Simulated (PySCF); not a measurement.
C3H8NSi2 (doublet state).
SMILES with atom numbers: `[H]/[N:1]=[C:2]/[CH:3]1[SiH2:4][CH2:5][SiH2:6]1` (hydrogens: H7 on N1; H8 on C3; H9, H10 on Si4; H11, H12 on C5; H13, H14 on Si6)

Cartesian coordinates in Å at the GFN2-xTB level; atoms count from 1:
```
atom  x, y, z in Å
N1    -2.381   -0.172    0.947
C2    -1.953   -0.318   -0.214
C3    -0.626   -0.520   -0.690
Si4    0.721   -1.153    0.596
C5     1.612    0.528    0.344
Si6    0.322    1.161   -0.916
H7    -3.367    0.013    1.096
H8    -0.642   -1.092   -1.618
H9     0.165   -1.383    1.923
H10    1.478   -2.308    0.106
H11    1.676    1.130    1.247
H12    2.622    0.447   -0.047
H13    0.819    1.330   -2.284
H14   -0.446    2.336   -0.510
```

The hyperfine couplings belong to this conformer and change with its torsions.

Level of theory: UKS B3LYP, pcH-1 on C H N Si, non-relativistic, mean-field spin-orbit, GIAO in PySCF 2.14.0. One conformer (not necessarily the lowest) at the GFN2-xTB geometry, without solvent, vibrations or thermal averaging. A GFN2-xTB geometry isn't a minimum of the functional, and hyperfine couplings can be far from their values at a DFT geometry. Stability of the SCF solution: not tested.

Where do the isotropic ENDOR lines of C3, C5, N1, H7, H8, H11, H9/H14, H12 and Si4/Si6 fall at 343.0 mT, to first order?

ν± = |νn ± a/2|, one line for each electron-spin manifold; νn = |g_N| × 7.62259 MHz/T × B.

```csv
nuclei,isotope,g_N,νn (MHz),a_iso (MHz),lower line (MHz),upper line (MHz)
C3,13C,1.4048,3.67,68.56,30.61,37.95
C5,13C,1.4048,3.67,1.81,2.77,4.58
N1,14N,0.4038,1.06,3.77,0.83,2.94
H7,1H,5.5857,14.60,128.58,49.69,78.90
H8,1H,5.5857,14.60,45.37,8.08,37.29
H11,1H,5.5857,14.60,5.55,11.83,17.38
H9/H14,1H,5.5857,14.60,-1.79,13.71,15.50
H12,1H,5.5857,14.60,0.94,14.14,15.07
Si4/Si6,29Si,-1.1106,2.90,-26.16,10.18,15.98
```

The rows for 13C and 29Si, of low natural abundance, apply to labelled samples.

Which pairs are centred on the nuclear Larmor frequency, and which on half the coupling?

Centred on νn, since |a| < 2νn: C5, H11, H9/H14 and H12. Centred on |a|/2 and split by 2νn: C3, N1, H7, H8 and Si4/Si6.

Nuclei that the bonding pattern makes equivalent are averaged, as if the motion that swaps them (rotation, inversion, ring flip) were fast. The 29Si value of -26.2 MHz is a mean of couplings from -47.8 to -4.6 MHz in this one geometry, not an average over conformers.

Largest spin populations (Mulliken): C2 (+0.72), N1 (+0.15) and Si4 (+0.11).

Timing: the PySCF run behind this (14 atoms in its input) took 66 s of wall time on one thread of Arm Neoverse V1, with a peak memory of 0.89 GiB. The host was shared, so the time is rough.
